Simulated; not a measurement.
Reactions of CH7FGeSi (`[CH3][GeH]([F])[SiH3]`).

Calculated with an electronic-structure code (gas phase, PBE0-D4/def2-TZVP geometries, no zero-point term in ΔE). CCSD(T)/CBS adds triple-zeta CCSD(T) − MP2 to the extrapolated MP2 energy (def2 sets, frozen cores). This one scheme is used for every species. def2 core potentials past Kr. For Ge, Zr outer-core shells are correlated without core-valence functions, which leaves a few kJ/mol of doubt a bond. Scalar relativity is left out up to krypton. Each species was taken in one conformer, which may not be the lowest.

Question: Order these by ΔE at CCSD(T)/CBS, lowest first. (Best estimate.)
A. `[CH3][GeH]([F])[SiH3]` + fluoromethane → `F[CH2][GeH]([F])[SiH3]` + CH₄
B. `[CH3][GeH]([F])[SiH3]` + `B[CH2][GeH3]` → `[CH3][GeH2][F]` + `B[CH2][GeH2][SiH3]`
C. `[CH3][GeH]([F])[SiH3]` + `BOCCO` → `OCCO[SiH3]` + `[BH2][GeH]([CH3])[F]`
D. `[CH3][GeH]([F])[SiH3]` → `[CH3][GeH]` + `F[SiH3]`
E. `[CH3][GeH]([F])[SiH3]` + CH₃OH → `C[O][GeH]([CH3])[SiH3]` + H–F
F. `[CH3][GeH]([F])[SiH3]` + `[F][Zr]([F])([F])[SH]` → `[CH3][GeH]([SiH3])[SH]` + `[F][Zr]([F])([F])[F]`
G. `[CH3][GeH]([F])[SiH3]` + `[GeH3][C]1=CO1` → `[CH3][GeH]([F])[GeH3]` + `[SiH3]C1=CO1`
H. `[CH3][GeH]([F])[SiH3]` + H₂O → `[OH][GeH]([F])[SiH3]` + CH₄

Answer: F (-79.1 kJ/mol), H (-47.9 kJ/mol), G (-37.2 kJ/mol), B (-5.5 kJ/mol), A (+17.1 kJ/mol), E (+28.1 kJ/mol), C (+76.8 kJ/mol), D (+111.0 kJ/mol).

Largest T1 diagnostic: 0.024, for `[SiH3]C1=CO1`.

Wall times of runs on species here (2 to 15 atoms): PBE0-D4/def2-TZVP relaxation (23 runs), 0.76 to 68 s each on 2 to 4 threads, plus one NVIDIA H100 GPU for 3 of the runs; PBE0-D4/def2-TZVP vibrational analysis (16 runs), 0.8 s to 4.6 min each on 2 to 4 threads, plus one NVIDIA H100 GPU for one of the runs. They ran on various AMD EPYC and Arm Neoverse processors (where recorded). Some hosts and some GPUs were shared, and the program was a development build.
